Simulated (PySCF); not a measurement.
Isomers of C5H10FNSi2, mass 159.034 u with the commonest isotopes. Level of theory: PBE0/pcSseg-1 in PySCF (dipole) on a GFN2-xTB geometry, gas phase. One conformer each, none proved a minimum here; rigid rotors.

Problem. Order these by rotational constant A, smallest first.
A. `[CH3:1][C:2]#[C:3]/[CH:4]=[CH:5]/[N:6]([SiH3:7])[SiH2:8][F:9]` with C4–C5–N6–Si7 178°, C5–N6–Si8–F9 -179°
B. `[CH3:1][CH2:2][Si@@:3]1([F:4])[CH2:5][SiH2:6][C@H:7]1[C:8]#[N:9]` with C1–C2–Si3–F4 179°
C. `[N:1]#[C:2][C@@:3]1([F:4])[CH2:5][CH2:6][CH2:7][SiH2:8][SiH2:9]1` with C2–C3–C5–C6 -172°, C3–C5–C6–C7 -76°, C5–C6–C7–Si8 70°, C6–C7–Si8–Si9 -51°

Solution. B (1205 MHz), C (1902 MHz), A (2575 MHz).

Problem. Order these by dipole moment, smallest first.
A. `[CH3:1][C:2]#[C:3]/[CH:4]=[CH:5]/[N:6]([SiH3:7])[SiH2:8][F:9]` with C4–C5–N6–Si7 178°, C5–N6–Si8–F9 -179°
B. `[N:1]#[C:2][C@@:3]1([F:4])[CH2:5][CH2:6][CH2:7][SiH2:8][SiH2:9]1` with C2–C3–C5–C6 -172°, C3–C5–C6–C7 -76°, C5–C6–C7–Si8 70°, C6–C7–Si8–Si9 -51°
C. `[CH3:1][CH2:2][Si@@:3]1([F:4])[CH2:5][SiH2:6][C@H:7]1[C:8]#[N:9]` with C1–C2–Si3–F4 179°

Solution. A (1.06 D), C (3.74 D), B (4.50 D).

Problem. Order these by rotational constant B, largest first.
A. `[CH3:1][C:2]#[C:3]/[CH:4]=[CH:5]/[N:6]([SiH3:7])[SiH2:8][F:9]` with C4–C5–N6–Si7 178°, C5–N6–Si8–F9 -179°
B. `[N:1]#[C:2][C@@:3]1([F:4])[CH2:5][CH2:6][CH2:7][SiH2:8][SiH2:9]1` with C2–C3–C5–C6 -172°, C3–C5–C6–C7 -76°, C5–C6–C7–Si8 70°, C6–C7–Si8–Si9 -51°
C. `[CH3:1][CH2:2][Si@@:3]1([F:4])[CH2:5][SiH2:6][C@H:7]1[C:8]#[N:9]` with C1–C2–Si3–F4 179°

Solution. C (1116 MHz), B (895.0 MHz), A (437.3 MHz).

```json
{"SMILES": "CC#C/C=C/N([SiH3])[SiH2]F", "point group": "–", "Ia (u·Å²)": "196.25", "Ib (u·Å²)": "1155.60", "Ic (u·Å²)": "1336.51", "κ": "-0.95", "μa (D)": "0.79", "μb (D)": "0.71", "μc (D)": "0.01"}
{"SMILES": "CC[Si@@]1(F)C[SiH2][C@H]1C#N", "point group": "C1", "Ia (u·Å²)": "419.46", "Ib (u·Å²)": "453.03", "Ic (u·Å²)": "624.36", "κ": "0.55", "μa (D)": "0.85", "μb (D)": "3.11", "μc (D)": "1.89"}
{"SMILES": "N#C[C@@]1(F)CCC[SiH2][SiH2]1", "point group": "C1", "Ia (u·Å²)": "265.65", "Ib (u·Å²)": "564.69", "Ic (u·Å²)": "684.18", "κ": "-0.73", "μa (D)": "4.35", "μb (D)": "0.78", "μc (D)": "0.87"}
```

Time and hardware: 3 timed runs behind this (PBE0/pcSseg-1 NMR shielding; inputs of 19 atoms) needed 58 s to 2.2 min of wall time each, on one thread of various Arm Neoverse and Intel Xeon processors. The hosts were shared with other jobs, which can slow a run.
